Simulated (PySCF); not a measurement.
HCl2Si, charge +1, singlet, geometry from GFN2-xTB (a state made from the parent by changing its charge), with bond 4-2 at 2.0 times its length; B3LYP/STO-3G run with PySCF.

Here is a job for PySCF.
```python
from pyscf import gto, scf, dft

mol = gto.Mole()
mol.atom = '''
    Cl   -1.70944889   -0.32375147    0.00340062
    Si   -0.00677117    0.59276656    0.00857423
    Cl    1.71640620   -0.28443079   -0.00953919
    H    -0.04018443    3.48796662   -0.03994113
'''
mol.basis = 'sto-3g'
mol.charge = 1
mol.verbose = 4
mol.build()

mf = dft.RKS(mol)
mf.xc = 'b3lyp'
mf.diis_space = 4
mf.kernel()
```

Problem. Write the output that PySCF gives for this input, abridged.

Solution. 
```
PySCF version 2.14.0

[INPUT] verbose = 4
[INPUT] num. atoms = 4
[INPUT] num. electrons = 48
[INPUT] charge = 1
[INPUT] spin (= nelec alpha-beta = 2S) = 0
[INPUT] symmetry False subgroup None
[INPUT] Mole.unit = angstrom
[INPUT] Symbol           X                Y                Z      unit          X                Y                Z       unit  Magmom
[INPUT]  1 Cl    -1.709448890000  -0.323751470000   0.003400620000 AA   -3.230390226042  -0.611801610725   0.006426240454 Bohr   0.0
[INPUT]  2 Si    -0.006771170000   0.592766560000   0.008574230000 AA   -0.012795656843   1.120166454201   0.016202946429 Bohr   0.0
[INPUT]  3 Cl     1.716406200000  -0.284430790000  -0.009539190000 AA    3.243537636505  -0.537496294494  -0.018026456550 Bohr   0.0
[INPUT]  4 H     -0.040184430000   3.487966620000  -0.039941130000 AA   -0.075937567172   6.591301643425  -0.075477796806 Bohr   0.0

nuclear repulsion = 181.78249270347
number of shells = 16
number of NR pGTOs = 84
number of NR cGTOs = 28
basis = sto-3g
ecp = {}

******** <class 'pyscf.dft.rks.RKS'> ********
method = RKS
initial guess = minao
damping factor = 0
level_shift factor = 0
DIIS = <class 'pyscf.scf.diis.CDIIS'>
diis_start_cycle = 1
diis_space = 4
diis_damp = 0
SCF conv_tol = 1e-09
SCF conv_tol_grad = None
SCF max_cycles = 50
direct_scf = True
direct_scf_tol = 1e-13
XC library pyscf.dft.libxc version 7.1.2
    S. Lehtola, C. Steigemann, M. J. T. Oliveira, and M. A. L. Marques,  SoftwareX 7, 1–5 (2018)
XC functionals = b3lyp
    P. J. Stephens, F. J. Devlin, C. F. Chabalowski, and M. J. Frisch,  J. Phys. Chem. 98, 11623 (1994)
radial grids:
    Treutler-Ahlrichs [JCP 102, 346 (1995); DOI:10.1063/1.469408] (M4) radial grids

becke partition: Becke, JCP 88, 2547 (1988); DOI:10.1063/1.454033
pruning grids: <function nwchem_prune>
grids dens level: 3
symmetrized grids: False
atomic radii adjust function: <function treutler_atomic_radii_adjust>
small_rho_cutoff = 0
Set gradient conv threshold to 3.16228e-05
Initial guess from minao.
tot grids = 66752
init E= -1196.62805524847
  HOMO = -0.250207494166136  LUMO = -0.175626639969686  gap/eV = 2.02945
cycle= 1 E= -1196.57471564443  delta_E= 0.0533  |g|= 0.446  |ddm|= 2.55
  HOMO = -0.451742597300334  LUMO = -0.399235572266513  gap/eV = 1.42879
cycle= 2 E= -1195.9306632874  delta_E= 0.644  |g|= 1.15  |ddm|= 3.36
  HOMO = -0.450408582408377  LUMO = -0.308277736007043  gap/eV = 3.86758
cycle= 3 E= -1196.59884216441  delta_E= -0.668  |g|= 0.236  |ddm|= 3.03
  HOMO = -0.456742092682655  LUMO = -0.368311850292327  gap/eV = 2.40631
cycle= 4 E= -1196.56941494455  delta_E= 0.0294  |g|= 0.377  |ddm|= 2.35
  HOMO = -0.449631925950216  LUMO = -0.365392726790402  gap/eV = 2.29227
cycle= 5 E= -1196.63211882905  delta_E= -0.0627  |g|= 0.286  |ddm|= 0.345
  HOMO = -0.461899021777568  LUMO = -0.367406346979997  gap/eV = 2.57128
cycle= 6 E= -1196.5990356042  delta_E= 0.0331  |g|= 0.342  |ddm|= 0.196
  HOMO = -0.46267570846905  LUMO = -0.366987102177082  gap/eV = 2.60382
cycle= 7 E= -1196.59735533848  delta_E= 0.00168  |g|= 0.346  |ddm|= 0.0202
  HOMO = -0.464827555551491  LUMO = -0.367755831142218  gap/eV = 2.64146
cycle= 8 E= -1196.64091996546  delta_E= -0.0436  |g|= 0.268  |ddm|= 0.262
  HOMO = -0.464270335641882  LUMO = -0.36746611283976  gap/eV = 2.63418
cycle= 9 E= -1196.64510862727  delta_E= -0.00419  |g|= 0.259  |ddm|= 0.0295
  HOMO = -0.458972109072613  LUMO = -0.364036708125962  gap/eV = 2.58332
cycle= 10 E= -1196.67490921897  delta_E= -0.0298  |g|= 0.174  |ddm|= 0.258
  HOMO = -0.455158832879759  LUMO = -0.361093539668687  gap/eV = 2.55965
cycle= 11 E= -1196.69180939389  delta_E= -0.0169  |g|= 0.0923  |ddm|= 0.238
  HOMO = -0.450706396879599  LUMO = -0.355956047163162  gap/eV = 2.57829
cycle= 12 E= -1196.69860147186  delta_E= -0.00679  |g|= 0.00751  |ddm|= 0.264
  HOMO = -0.449587856274675  LUMO = -0.355488140450817  gap/eV = 2.56058
cycle= 13 E= -1196.69863973911  delta_E= -3.83e-05  |g|= 0.00235  |ddm|= 0.0297
  HOMO = -0.449635568631139  LUMO = -0.355680196787052  gap/eV = 2.55666
cycle= 14 E= -1196.69864417316  delta_E= -4.43e-06  |g|= 0.000349  |ddm|= 0.0079
  HOMO = -0.44952642831363  LUMO = -0.355650030687057  gap/eV = 2.55451
cycle= 15 E= -1196.69864424025  delta_E= -6.71e-08  |g|= 2.15e-05  |ddm|= 0.000884
  HOMO = -0.449526135287584  LUMO = -0.35565240765558  gap/eV = 2.55443
cycle= 16 E= -1196.69864424066  delta_E= -4.09e-10  |g|= 1.21e-05  |ddm|= 0.000123
  HOMO = -0.449524209067382  LUMO = -0.355647673425061  gap/eV = 2.55451
Extra cycle  E= -1196.69864423827  delta_E= 2.39e-09  |g|= 5.44e-05  |ddm|= 0.000217
converged SCF energy = -1196.69864423827
```
